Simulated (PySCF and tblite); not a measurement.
C4H3ClS2, numbered as in [SH:1][c:2]1[cH:3][s:4][c:5]([Cl:6])[cH:7]1. Free energies: PBE0-D3(BJ)/def2-SVP (IEF-PCM, acetonitrile) on GFN2-xTB structures plus GFN2-xTB thermal terms, symmetry and mirror images included. Conformers within 2.5 kcal/mol (GFN2-xTB free energy) were kept, 5 at most. GIAO shieldings: wB97X-D/pcSseg-1 (IEF-PCM, acetonitrile). Shifts are against TMS (¹H), TMS (¹³C) at the same level. Run with PySCF (density fitting) and tblite.

Torsions listed: H1–S1–C2–C3.

Two conformers hold nearly all the population. I: 0°; δ(C7) = 134.01 ppm. II: 180°; δ(C7) = 136.88 ppm. The average over the ensemble at 298.15 K is 135.27 ppm.

Q: What populations and free-energy difference follow from a two-state model?

A: p(I) = (135.27 − 136.88)/(134.01 − 136.88) = 0.56, so K = p(II)/p(I) = 0.78 and G(II) − G(I) = −RT ln K = 0.15 kcal/mol. The weights computed directly are 56.3 % and 43.7 %.

The minima are those of GFN2-xTB; planar forms about aryl–S or allylic bonds may be saddles in DFT. Other tautomers (keto or thione forms) aren't considered and may dominate.

Run time: the run behind this (10 atoms in its input) took 58 s (wall time) on one thread of Arm Neoverse V1. The host was shared with other jobs.
